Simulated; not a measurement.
Reactions of C$_{2}$H$_{6}$ClFOSSi, SMILES `CO[Si](F)(Cl)SC`.

Isolated molecules relaxed with PBE0-D4/def2-TZVP; ΔE leaves out vibrations. CCSD(T)/CBS is the MP2 limit (def2-TZVPP, def2-QZVPP) plus CCSD(T) − MP2 in def2-TZVPP, frozen cores. This one scheme is used for every species. Functionals use def2-TZVPP. For Ga, Ge, Se outer-core shells are correlated without core-valence functions, which leaves a few kJ/mol of doubt a bond. Scalar relativity is left out up to krypton. One conformer a species, not always the lowest. Close contacts that the SMILES don't draw, and that count in the energies: B···Cl 2.26 Å in `ClC1BCC1`.

```csv
reaction,PBE-D4 (kJ/mol)
`CO[Si](F)(Cl)SC` + `CB(O)O` → `CO[SiH](Cl)SC` + `OB(O)CF`,244
`CO[Si](F)(Cl)SC` + `C[NH][Ga]([Cl])[Cl]` → `C[N](C)[Ga]([Cl])[Cl]` + `CO[Si](F)(S)Cl`,13
`CO[Si](F)(Cl)SC` + `O[SiH2][SeH]` → `CO[Si](F)(Cl)[SeH]` + `CS[SiH2]O`,2
`CO[Si](F)(Cl)SC` + `NB(F)Cl` → `CO[Si](F)(Cl)Cl` + `CSB(N)F`,-6
`CO[Si](F)(Cl)SC` + `C[SiH](F)[SeH]` → `CS[SiH](F)Cl` + `CO[Si](C)(F)[SeH]`,0
`CO[Si](F)(Cl)SC` + `FC1BCC1` → `CO[Si](F)(F)SC` + `ClC1BCC1`,-60
`CO[Si](F)(Cl)SC` + `N=C[SiH3]` → `C/N=C\[SiH3]` + `CO[Si](F)(S)Cl`,1
`CO[Si](F)(Cl)SC` + `C[Si]N` → `CO[Si](N)(F)Cl` + `C[Si]SC`,-20
`CO[Si](F)(Cl)SC` + `CN[SiH2]O` → `CN[Si](F)(Cl)OC` + `CS[SiH2]O`,-14
`CO[Si](F)(Cl)SC` + `F[SiH](Cl)[GeH3]` → `CS[Si](F)(F)Cl` + `CO[SiH](Cl)[GeH3]`,8
```

Problem. Give the CCSD(T)/CBS values in the same order. (Estimate.)

Solution. The program gave: 261, 12, 2, -11, 0, -74, 7, -21, -16, 8 kJ/mol.

Largest T1 diagnostic: 0.014, for `C[Si]SC`.

Wall times of runs on species here (6 to 14 atoms): PBE-D4/def2-TZVPP single point (29 runs), 1.5 to 14 s each on 2 to 4 threads, plus one NVIDIA H100 GPU for 7 of the runs; PBE0-D4/def2-TZVP vibrational analysis (17 runs), 52 s to 3.3 min each on 2 to 4 threads. They ran on various AMD EPYC and Arm Neoverse processors (where recorded). Some hosts and some GPUs were shared with other jobs. The program was a development build.
